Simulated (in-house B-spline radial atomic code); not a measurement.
The outermost shell (largest non-relativistic mean radius) with and without relativity; Dirac values are averaged over j. Computed with a B-spline radial code for spherical atoms: non-relativistic Hartree-Fock and Dirac-Hartree-Fock, averages of the configuration (point nuclei without relativity, finite nuclei with it).

For ions that NIST doesn't list, the configuration is carried over from the isoelectronic series.

```tsv
ion	configuration	outermost shell	radius non-relativistic (bohr)	radius Dirac (bohr)	radius change (%)	level non-relativistic (eV)	level Dirac (eV)	spin-orbit splitting (eV)
F+	[He] 2s2 2p4	2p	0.9736	0.97343	-0.017422	-38.704	-38.693	0.076582
Cl+	[Ne] 3s2 3p4	?	?	?	?	?	?	?
Br+	[Ar] 3d10 4s2 4p4	4p	1.9785	1.9704	-0.41072	-22.447	-22.458	0.59877
I+	[Kr] 4d10 5s2 5p4	?	?	?	?	?	?	?
At+	[Xe] 4f14 5d10 6s2 6p4	6p	2.5585	2.4749	-3.2704	-18.215	-18.592	3.6792
Ts+	[Rn] 5f14 6d10 7s2 7p4	7p	2.8333	2.6422	-6.7472	-16.729	-18.282	10.233
```

(1) Fill in the row of Cl+.

(2) Fill in the row of I+.

## Answers

(1) outermost shell: 3p; radius non-relativistic (bohr): 1.7126; radius Dirac (bohr): 1.7118; radius change (%): -0.046966; level non-relativistic (eV): -25.157; level Dirac (eV): -25.144; spin-orbit splitting (eV): 0.15055.

(2) outermost shell: 5p; radius non-relativistic (bohr): 2.3614; radius Dirac (bohr): 2.3364; radius change (%): -1.0555; level non-relativistic (eV): -19.461; level Dirac (eV): -19.529; spin-orbit splitting (eV): 1.2136.

Timing: 12 timed runs behind this took 0.04 to 2.4 s of wall time each (median 0.46 s), on one thread (processor not recorded).
